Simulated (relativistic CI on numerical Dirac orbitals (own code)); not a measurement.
Electric-dipole transitions in Fr40+

Calculated at this level of theory: Dirac-Coulomb-Breit CI, separate exchange-only KLI orbitals for each configuration, model QED (radiative potential, 1s self-energy scaled to tabulated hydrogen-like ionisation energies), unscaled Slater integrals (own radial code, finite nucleus).

Configuration list (outside the closed core [Ar] 3d10): 4s²4p⁶4d¹⁰4f, 4s²4p⁶4d⁹4f², 4s²4p⁶4d¹⁰5s, 4s²4p⁵4d¹⁰4f², 4s²4p⁶4d¹⁰5p, 4s4p⁶4d¹⁰4f², 4s²4p⁶4d¹⁰5d, 4s²4p⁶4d⁹4f5s, 4s²4p⁶4d¹⁰5f, 4s²4p⁶4d⁹4f5p, 4s²4p⁶4d¹⁰5g, 4s²4p⁶4d¹⁰6s, 4s²4p⁶4d¹⁰6p, 4s²4p⁵4d¹⁰4f5s, 4s²4p⁶4d¹⁰6d, 4s²4p⁶4d⁹4f5f, 4s²4p⁶4d¹⁰6f, 4s²4p⁶4d¹⁰7s, 4s4p⁶4d¹⁰5s², 4s²4p⁶4d¹⁰7p, 4s²4p⁵4d¹⁰4f5d, 4p⁶4d¹⁰4f³, 4p⁶4d⁹4f⁴, 4p⁵4d¹⁰4f⁴. Double excitations out of closed p, d and f shells are left out; levels of such configurations are missing from the list, as are those of other unlisted configurations, and high levels can miss mixing partners. These lack a partner that the ground configuration has and come out too high: 4s²4p⁶4d⁹4f5s, 4s²4p⁶4d⁹4f5p, 4s²4p⁵4d¹⁰4f5s, 4s²4p⁶4d⁹4f5f, 4s²4p⁵4d¹⁰4f5d.

```csv
λ vac (Å),Lower,Upper,A (s⁻¹),gf,Branching (%)
13.727,4s²4p⁶4d¹⁰4f ²F°7/2 [2],4s²4p⁵4d¹⁰4f5s ²F7/2 [371],4.87e+12,1.10e+00,69.2
13.849,4s²4p⁶4d¹⁰4f ²F°7/2 [2],4s²4p⁵4d¹⁰4f5s ²G9/2 [359],4.97e+12,1.43e+00,70.3
14.835,4s²4p⁶4d¹⁰4f ²F°5/2 [1],4s²4p⁶4d¹⁰5g ²G7/2 [335],2.50e+13,6.61e+00,95.8
15.011,4s²4p⁶4d¹⁰4f ²F°7/2 [2],4s²4p⁶4d¹⁰5g ²G9/2 [336],2.57e+13,8.67e+00,99.4
16.367,4s²4p⁶4d¹⁰4f ²F°5/2 [1],4s²4p⁶4d⁹4f5p ²G7/2 [257],3.81e+12,1.22e+00,92.1
16.401,4s²4p⁶4d¹⁰4f ²F°7/2 [2],4s²4p⁶4d⁹4f5p ²G9/2 [281],3.45e+12,1.39e+00,91.3
17.054,4s²4p⁶4d¹⁰4f ²F°7/2 [2],4s²4p⁶4d⁹4f5p ²F7/2 [237],3.27e+12,1.14e+00,97.9
34.487,4s²4p⁶4d¹⁰4f ²F°5/2 [1],4s²4p⁶4d⁹4f² ²F5/2 [108],9.67e+12,1.04e+01,100.0
34.725,4s²4p⁶4d¹⁰4f ²F°7/2 [2],4s²4p⁶4d⁹4f² ²F7/2 [110],9.33e+12,1.35e+01,99.3
34.730,4s²4p⁶4d¹⁰4f ²F°7/2 [2],4s²4p⁶4d⁹4f² ²D5/2 [109],8.88e+12,9.64e+00,100.0
34.746,4s²4p⁶4d¹⁰4f ²F°5/2 [1],4s²4p⁶4d⁹4f² ²D3/2 [107],8.56e+12,6.20e+00,100.0
35.874,4s²4p⁶4d¹⁰4f ²F°7/2 [2],4s²4p⁶4d⁹4f² ²G9/2 [106],5.90e+12,1.14e+01,100.0
36.466,4s²4p⁶4d¹⁰4f ²F°5/2 [1],4s²4p⁶4d⁹4f² ²G7/2 [103],3.27e+12,5.22e+00,99.9
36.684,4s²4p⁶4d¹⁰4f ²F°5/2 [1],4s²4p⁶4d⁹4f² ²G7/2 [101],2.05e+12,3.31e+00,99.9
44.053,4s²4p⁶4d⁹4f² ²L17/2 [35],4s²4p⁵4d¹⁰4f² ²K°15/2 [136],1.28e+12,5.98e+00,71.4
44.101,4s²4p⁶4d⁹4f² ²K13/2 [6],4s²4p⁵4d¹⁰4f² ²I°11/2 [115],1.33e+12,4.67e+00,73.3
44.135,4s²4p⁶4d⁹4f² ⁴K17/2 [22],4s²4p⁵4d¹⁰4f² ⁴I°15/2 [127],1.28e+12,5.97e+00,71.0
44.166,4s²4p⁶4d⁹4f² ⁴K15/2 [16],4s²4p⁵4d¹⁰4f² ⁴I°13/2 [122],1.31e+12,5.34e+00,72.2
44.320,4s²4p⁶4d⁹4f² ⁴I11/2 [9],4s²4p⁵4d¹⁰4f² ⁴H°9/2 [117],9.60e+11,2.83e+00,52.6
44.346,4s²4p⁶4d⁹4f² ⁴H13/2 [20],4s²4p⁵4d¹⁰4f² ⁴G°11/2 [125],1.14e+12,4.04e+00,63.2
```

Terms are leading LS components. Brackets give the number of a level in order of energy, since labels repeat. The list gives strong lines, with weight on those to low levels, without lines whose two gauges differ by over a factor of 2.5, among the lowest 400 of 2364 levels, so that lines to higher ones, which can be the strongest, are missing. Levels whose partners in the same complex of configurations lie outside the list can be far off, and so can their lines. Rates are taken at the computed energies, electric ones in the length gauge.

At this charge energies of transitions that change n are usually good to better than 1 %, and those within a shell (Δn = 0) to a few per cent.

LS names give the leading component of a level, which can be under half, so a name can repeat, a term be missing and a line seem to break the LS rules.

Timing: the run behind this took 2.4 s (wall time) on one thread of Arm Neoverse V2. The host was shared, so the time is rough.
